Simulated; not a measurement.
All-electron atom: the polonium ion Po+ in [Hg] 6p3. Calculated with a radial shooting solver on a logarithmic mesh with Libxc functionals: scalar-relativistic Kohn-Sham, SCAN, spin-unpolarised, spherical densities, finite nucleus; meta-GGA in the generalised Kohn-Sham scheme; Fermi nuclear charge, rms radius 5.5628 fm.

Unscreened Slater integrals over Kohn-Sham orbitals (cm^-1).

integral,value
"F0(6p,6p)",75624
"F2(6p,6p)",40894
"F0(6p,6s)",84204
"G1(6p,6s)",51365
"F0(6p,5d)",93637
"F2(6p,5d)",28871
"G1(6p,5d)",10425
"G3(6p,5d)",9033.7
"F0(6p,5p)",95949
"F2(6p,5p)",22340
"G0(6p,5p)",3696.7
"G2(6p,5p)",5019.9
"F0(6s,6s)",97970
"F0(6s,5d)",116250
"G2(6s,5d)",22927
"F0(6s,5p)",120670
"G1(6s,5p)",9295.1
"F0(5d,5d)",169000
"F2(5d,5d)",88649
"F4(5d,5d)",59451
"F0(5d,5p)",187270
"F2(5d,5p)",95578
"G1(5d,5p)",117230
"G3(5d,5p)",73223
"F0(5p,5p)",214220
"F2(5p,5p)",115780

Derived for the open shells (J is the average intra-shell exchange parameter used in DFT+U). 6p: J = F2/5 = 8179 cm^-1.

The run behind this took 0.21 s on one thread (processor not recorded).
